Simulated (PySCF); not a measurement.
C₂H₃O (SMILES C=C=[OH+]), charge +1, singlet, geometry from GFN2-xTB; CCSD/6-31G* in PySCF.

Starting point, a job that works:

Input for PySCF:
```python
from pyscf import gto, scf, cc

mol = gto.Mole()
mol.atom = '''
C 
C  1 1.260905
H  1 1.085675 2 123.570378
H  1 1.085675 3 112.849855 2 -178.919498
O  2 1.211045 3 153.596134 1 168.856931
H  5 0.985073 2 122.556179 3 100.605194
'''
mol.basis = '6-31g*'
mol.charge = 1
mol.verbose = 4
mol.build()

mf = scf.RHF(mol)
mf.kernel()

mycc = cc.CCSD(mf)
mycc.kernel()
print('E(CCSD) = %.10f' % mycc.e_tot)
```

It converges to -152.41601 Eh.

Edit:
```diff
 mf = scf.RHF(mol)
-mf.kernel()
+mf.kernel
+print('E =', mf.e_tot)
```

What happens when this is run?

mf.kernel was named but not called. The script prints E = 0, as no SCF has run by then; the correlated step runs the SCF itself and ends at -152.41601 Eh, so the printed SCF energy alone is wrong.

Edit:
```diff
 mol.basis = '6-31g*'
-mol.charge = 1
 mol.build()
```

What does the program do after this edit?

The charge was left out. The program stops before any SCF cycle: `RuntimeError: Electron number 23 and spin 0 are not consistent`.

Edit:
```diff
 C  1 1.260905
-H  1 1.085675 2 123.570378
+H  1 123.570378 2 1.085675
 H  1 1.085675 3 112.849855 2 -178.919498
```

What happens when this is run?

Distance and angle are swapped in row 3. The run doesn't converge: `CCSD not converged`.

Edit:
```diff
 mol.charge = 1
+mol.max_memory = 4
 mol.build()
```

Predict the outcome of the edited job.

max_memory was typed in GB, but PySCF reads MB. The program accepts it and gives the same energy as the correct input, -152.41601 Eh, so here the slip does no harm.
